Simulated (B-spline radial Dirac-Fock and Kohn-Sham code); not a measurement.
## The L3-M45M45 Auger spectrum of Ra⁺

System: the Ra⁺ ion in the configuration [Rn] 7p1 (not the ground configuration).

Method: ΔSCF Dirac-Fock with Breit, self-energy and vacuum polarisation, finite nucleus, configuration average. Computed with a radial B-spline solver. The two-hole levels come from diagonalising the Coulomb interaction among the jj configurations; intensities are independent-particle Coulomb rates. Kinetic energies are from the vacuum level. The model has no electron correlation. Open outer shells are spectators and are not coupled to the holes.

```csv
kinetic energy (eV),J,leading jj holes (weight),leading LS term (weight)
8807.6,0,M4M4 (1.00),³P0 (0.54)
8836.5,2,M4M4 (1.00),³F2 (0.63)
8968.3,4,M4M5 (1.00),¹G4 (0.84)
8969.5,1,M4M5 (1.00),³P1 (1.00)
8974.9,2,M4M5 (1.00),³P2 (0.51)
8986.7,3,M4M5 (1.00),³F3 (1.00)
9092.3,0,M5M5 (1.00),¹S0 (0.54)
9116.6,2,M5M5 (1.00),¹D2 (0.49)
9127.0,4,M5M5 (1.00),³F4 (0.84)
```

The intensity is shared as follows: 8968.3 eV 47.5 %, 9127.0 eV 25.3 %, 9116.6 eV 8.0 %, 8986.7 eV 7.9 %, 8974.9 eV 6.1 %, 8836.5 eV 2.7 %, 9092.3 eV 1.5 %, 8969.5 eV 0.5 %, 8807.6 eV 0.5 %.

The strongest line, by its leading LS label ¹G4, lies at 8968.3 eV. The mean weight of the leading component is 1.00 in jj and 0.71 in LS coupling, so jj labels describe these levels better.
